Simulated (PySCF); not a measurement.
B(H)3(NH3) (BH6N), SMILES B.N (of its parts, which are bonded in the computed structure), neutral, multiplicity 1. Atoms are numbered in the order given.

```xyz
8

B      0.0000     0.0000     0.9252
H      0.0000    -1.1695     1.2391
H      1.0128     0.5847     1.2391
H     -1.0128     0.5847     1.2391
N      0.0000     0.0000    -0.7249
H     -0.8213    -0.4742    -1.0898
H      0.8213    -0.4742    -1.0898
H      0.0000     0.9484    -1.0898
```

Geometry optimised at r2SCAN-D4/def2-TZVP.

All values below come from r2SCAN-D4/def2-TZVP in PySCF.

Harmonic, unscaled wavenumbers; measured fundamentals usually lie a few per cent lower.

Modes within 1.5 cm⁻¹ of each other (mostly degenerate sets) share a row, with their intensities summed.

| mode | ν (cm⁻¹) | IR (km/mol) | Raman (Å⁴/amu) | depolarisation | moving atoms (share of kinetic energy) |
|---|---|---|---|---|---|
| 1 | 278 | 0.0 | 0.0 | – | H 100 % |
| 2–3 | 651 | 5.3 | 0.5 | 0.75 | H 96 % |
| 4 | 670 | 10.5 | 3.6 | 0.34 | B 50 %, N 37 %, H 13 % |
| 5–6 | 1070 | 66.6 | 7.3 | 0.75 | H 71 %, B 17 %, N 12 % |
| 7–8 | 1182 | 4.9 | 15.3 | 0.75 | H 96 % |
| 9 | 1187 | 120.3 | 0.0 | – | H 86 %, B 13 % |
| 10 | 1318 | 106.0 | 4.5 | 0.34 | H 85 %, N 15 % |
| 11–12 | 1666 | 54.6 | 10.0 | 0.75 | H 95 % |
| 13 | 2431 | 65.3 | 186.9 | 0.03 | H 98 % |
| 14–15 | 2493 | 485.2 | 120.7 | 0.75 | H 89 %, B 11 % |
| 16 | 3447 | 0.9 | 116.7 | 0.00 | H 98 % |
| 17–18 | 3555 | 63.4 | 87.7 | 0.75 | H 92 %, N 8 % |
